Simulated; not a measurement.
Bonds to the group Y in Y-Ge(OH)3. Gas-phase values, no solvent. Each species was relaxed from one start; no search for lower structures was made at this level. Strings in code marks are SMILES.

These are the program with PBE-D3(BJ)/def2-TZVP // B3LYP-D3(BJ)/def2-SVP values and carry that method's errors.

| species | vertical ionisation energy (Delta-SCF) (eV) | HOMO (eV) | HOMO–LUMO gap (eV) |
|---|---|---|---|
| group removed as a radical (`[OH][Ge]([OH])[OH]`) | – | – | – |
| Y = n-butyl | 9.26 | -6.67 | 5.98 |
| Y = trifluoromethyl (`[OH][Ge]([OH])([OH])[C](F)(F)F`) | 10.34 | … | 6.10 |
| Y = 2,2,2-trifluoroethyl (`FC(F)(F)[CH2][Ge]([OH])([OH])[OH]`) | 10.35 | -7.30 | … |

What belongs in the gaps?


- Y = trifluoromethyl (`[OH][Ge]([OH])([OH])[C](F)(F)F`), HOMO (eV): -7.38
- Y = 2,2,2-trifluoroethyl (`FC(F)(F)[CH2][Ge]([OH])([OH])[OH]`), HOMO–LUMO gap (eV): 6.34
